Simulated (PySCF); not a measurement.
From one molecule to another.

First species: In(NHMe2)2H3, C₄H₁₇InN₂.
Bonds: In1–N2, In1–N12, N2–C3, N2–C4, N12–C13, N12–C14. Hydrogens: H22, H23, H24 on In1; H5 on N2; H6, H7, H8 on C3; H9, H10, H11 on C4; H15 on N12; H16, H17, H18 on C13; H19, H20, H21 on C14.

Second species: C₈H₁₀.
SMILES: `C=CC#CC1CCC1`

Levels: CAM-B3LYP/def2-SVPD for dipole moment, HOMO energy, LUMO energy, HOMO–LUMO gap and static isotropic polarisability; TDDFT CAM-B3LYP/def2-SVPD for lowest singlet excitation; PBE0-D3(BJ)/def2-SVP for rotational constant A and rotational constant C. Geometries: PBE0-D3(BJ)/def2-SVP. Each species is one conformer at its optimised geometry, gas phase (atoms past krypton carry core potentials, spin–orbit coupling is left out). Electronic properties by PySCF.

Question: Which has the higher static isotropic polarisability?

Answer: The first: 117.4 au against 99.7 au, a difference of 17.7 au.

Question: Which of the two has the higher dipole moment, and by how much?

Answer: The second: 0.69 D against 0.14 D, a difference of 0.55 D.

Question: Which has the higher HOMO energy?

Answer: The second: -7.91 eV against -8.10 eV, a difference of 0.19 eV.

Question: Which has the higher S1 energy?

Answer: The first: 6.36 eV against 5.20 eV, a difference of 1.16 eV.

Question: Which of the two has the higher rotational constant A, and by how much?

Answer: The second: 7.334 GHz against 3.948 GHz, a difference of 3.386 GHz.

Question: Which has the higher HOMO–LUMO gap?

Answer: The first: 8.82 eV against 8.26 eV, a difference of 0.56 eV.

Question: Which has the higher LUMO energy?

Answer: The first: 0.72 eV against 0.35 eV, a difference of 0.37 eV.

Question: Which of the two has the higher rotational constant C, and by how much?

Answer: The second: 0.762 GHz against 0.588 GHz, a difference of 0.174 GHz.

On the first: The principal polarisabilities are 105.2, 111.8 and 135.2 au; their mean is the isotropic value. The polarisability is 17.40 Å³ as a volume (1 au = 0.148185 Å³). Atoms past krypton carry effective core potentials; spin–orbit coupling is left out.

On the second: S1 lies 3.06 eV below the HOMO–LUMO gap; its leading configuration is HOMO−1→LUMO, weight 0.93. In atomic units the dipole is 0.27 e·bohr (1 au = 2.5417 D).

Wall times with 18 to 24 atoms in the input: TDDFT CAM-B3LYP/def2-SVPD (2 runs), 50 s to 2.4 min each; PBE0-D3(BJ)/def2-SVP geometry optimisation (2 runs), 91 s to 3.7 min each. They ran on one thread of Arm Neoverse V2 (where recorded). This isn't a like-for-like benchmark. Some hosts were shared with other jobs, which can slow a run.
